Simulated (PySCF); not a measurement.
# Where the electron goes

Species: C(GeH3)4, CH12Ge4.
Geometry (PBE0-D3(BJ)/def2-SVP, Å), atoms numbered from 1 in this order:
```xyz
17
CH12Ge4 angstrom
C     -0.0021   -0.0006    0.0023
Ge     0.6251    1.2965   -1.3386
Ge    -0.0228   -1.8047   -0.7831
Ge     1.2091    0.0238    1.5532
Ge    -1.8190    0.4848    0.5822
H     -0.3182    1.2824   -2.5580
H      2.0500    0.9249   -1.7953
H      0.6404    2.7113   -0.7262
H     -0.9625   -1.8310   -2.0049
H     -0.5235   -2.8212    0.2622
H      1.4003   -2.1939   -1.2307
H      2.6330   -0.3661    1.1085
H      0.7186   -0.9828    2.6131
H      1.2416    1.4371    2.1684
H     -1.8043    1.8919    1.2124
H     -2.7717    0.4805   -0.6299
H     -2.3223   -0.5335    1.6247
```

Computed, not measured: TDDFT PBE0/def2-SVPD, vertical, gas phase, core orbitals frozen in the response (PySCF 2.14.0, density-fitted response routines). Relativistic effects, spin–orbit coupling among them, are left out although an element past zinc is present.

Kohn–Sham orbitals with the atoms that hold most of them (Löwdin shares over 4%, at most four atoms; ? is withheld):

```csv
orbital,ε (eV),atoms
LUMO+2,0.48,"Ge4 13%, Ge5 13%, Ge3 13%, Ge2 12%"
LUMO+1,0.03,"Ge2 12%, Ge4 12%, Ge3 12%, Ge5 12%"
LUMO,-0.21,?
HOMO,-8.42,"C1 31%, Ge2 12%, Ge5 11%, Ge4 8%"
HOMO-1,-8.42,"C1 31%, Ge4 15%, Ge5 12%, H16 6%"
HOMO-2,-8.42,"C1 31%, Ge3 16%, Ge2 11%, H8 6%"
HOMO-3,-9.28,"Ge4 18%, Ge5 17%, H12 12%, H16 12%"
```

Task: Which atoms hold the LUMO, and with what shares?

Result: Ge2 (bonded to C and 3 H) 13%; Ge5 (bonded to C and 3 H) 13%; Ge3 (bonded to C and 3 H) 13%; Ge4 (bonded to C and 3 H) 13%.

Within 0.005 eV of a neighbour in this list lie HOMO-2/HOMO-1/HOMO (point group found: Td); within a degenerate set the shares of single atoms can hang on how the components are chosen.

Task: How does S1 compare with the orbital gap of 8.21 eV?

Result: S1 is at 7.10 eV (f = 0.011), 1.11 eV below the gap, made of HOMO-2/HOMO-1/HOMO→LUMO (≥96%). S1/S2/S3 lie within about 0.01 eV of each other. 

Next come S2 at 7.10 eV (f 0.011), HOMO-2/HOMO-1/HOMO→LUMO (≥95%); S3 at 7.10 eV (f 0.011), HOMO-2/HOMO-1/HOMO→LUMO (≥96%); S4 at 7.50 eV (f 0.191), HOMO-2/HOMO-1/HOMO→LUMO+1 (≥94%); S5 at 7.50 eV (f 0.190), HOMO-2/HOMO-1/HOMO→LUMO+1 (≥94%).

Orbitals of the list HOMO-3 to LUMO+2 that lie within 0.01 eV of each other are written together with a slash and their weights summed (≥ marks a lower bound); for degenerate orbitals outside that list single weights are arbitrary.

Löwdin shares depend on the basis, the more so with diffuse functions.

Hardware: one thread, Intel Xeon at 2.50 GHz (x86_64), shared host with 64 logical CPUs at a one-minute load of 63. Cost: 6.0 min (grids of density and orbitals included), 1.4 GiB resident at most.
